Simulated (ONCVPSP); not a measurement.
# Before and after: ONCV potential for Po (Z = 84)

```
Element                 : Po (Z = 84)
Generator               : ONCVPSP 4.0.1
Type                    : optimised norm-conserving Vanderbilt (ONCV)
Functional              : BLYP
Relativity              : scalar-relativistic
Frozen core             : [Xe] 4f14
Valence charge          : 16
Reference configuration : 5d10 6s2 6p4
Partial waves           : 6s: rc 1.70 bohr, ncon 5, nbas 9, qcut 3 1/bohr, 2 projectors, debl 3 Ha; 6p: rc 2.10 bohr, ncon 4, nbas 7, qcut 3.6 1/bohr, 2 projectors, debl 3.7 Ha; 5d: rc 1.90 bohr, ncon 5, nbas 10, qcut 7.2 1/bohr, 2 projectors, debl 3.7 Ha
Local potential         : polynomial inside 1.60 bohr (lpopt 5, dvloc0 -1 Ha)
Core correction         : Teter function, fcfact 4, rcfact 1.3
```

All-electron outer shells of the reference configuration (BLYP, scalar-relativistic, ld1.x):

```
shell  level (eV)  outermost node (bohr)  outermost maximum (bohr)
   5s     -171.74                   0.43                      0.76
   5p     -105.95                   0.47                      0.83
   5d      -32.99                   0.50                      0.99
   6s      -16.80                   0.96                      1.79
   6p       -5.48                   1.11                      2.30
```

Change: local potential polynomial inside 1.35 bohr (lpopt 5, dvloc0 3 Ha).

Cutoffs: the cutoffs (Ha) at which the residual kinetic energy of the hardest occupied pseudo-wave falls to 1 and 0.1 mHa per electron; they do not see the model core or the augmentation charge, which bear on the density cutoff. Errors are all-electron minus pseudo energies relative to the spin-unpolarised reference configuration.

Q: How do hardness, ghosts and transferability respond?

A: The potential gets neither clearly harder nor softer (41 Ha and 76 Ha → 41 Ha and 76 Ha); the lowest positive-energy flag moves from s at 13.4 eV to s at 6.4 eV; the errors of the 4 common tests hardly move; neither file shows a bound ghost.

| quantity | base | changed |
| --- | --- | --- |
| cutoff, loose | 41 Ha | 41 Ha |
| cutoff, tight | 76 Ha | 76 Ha |
| bound ghosts | none | none |
| GHOST(+) flags under 300 eV | s at 13.4 eV, p at 85.0 eV | s at 6.4 eV, p at 85.2 eV |
| error for 5d10 6s2 6p3, meV [ΔE 9.08 eV] | -3.4 | -3.3 |
| error for 5d10 6s2 6p2, meV [ΔE 25.99 eV] | -6.9 | -6.7 |
| error for 5d10 6s2 6p1, meV [ΔE 51.49 eV] | -7.5 | -6.9 |
| error for 5d10 6s1 6p4, meV [ΔE 21.25 eV] | -6.3 | -6.2 |
| s: phases at 1.72 bohr within 0.05 rad from the reference energy up to (Ha; the scan ends near 5) | 0.4 | 0.2 |
| p: phases at 2.13 bohr within 0.05 rad from the reference energy up to (Ha; the scan ends near 5) | 3.1 | 3.1 |
| d: phases at 1.93 bohr within 0.05 rad from the reference energy up to (Ha; the scan ends near 5) | to the end of the scan | to the end of the scan |
| rms error of d²Exc/dni dnj with the model core, mHa | 1.68 | 1.68 |

The phases are scanned on a grid, which can step over a narrow ghost, so a range of agreement may be shorter than given.

Two timed runs behind this took 4.2 s of wall time each, on one thread (processor not recorded).
